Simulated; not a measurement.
Results of a calculation; reference values are marked as such.
Md+, configuration [Rn] 5f13.25 7s0.75 (fractional occupations, a model configuration). Code: a radial shooting solver on a logarithmic mesh with Libxc functionals. Model: Dirac Kohn-Sham, XLYP, spin-unpolarised, spherical densities, point nucleus; open shells fill j = l - 1/2 first.

Normalised radial functions P(r) = r R(r) (large component), r in bohr:

r           6s1/2
0.001122   0.0992
0.001828   0.1246
0.002979   0.1456
0.004891   0.1474
0.007968   0.1054
0.01298   -0.0038
0.02115   -0.1572
0.03445   -0.2116
0.05657    0.0324
0.09216    0.3077
0.1501    -0.0962
0.2446    -0.3617
0.3984     0.5116
0.649      0.0055
1.066     -1.0817
1.736     -0.6000
2.828     -0.0860
4.608     -0.0024
7.506     0.0000
12.33     0.0000

6s1/2: eigenvalue -67.114 eV, 5 radial nodes at r = 0.0128, 0.0542, 0.140, 0.306, 0.650 bohr, <r> = 1.23 bohr, 90 % of the charge inside 1.76 bohr.

The run behind this took 0.24 s of wall time on one thread (processor not recorded).
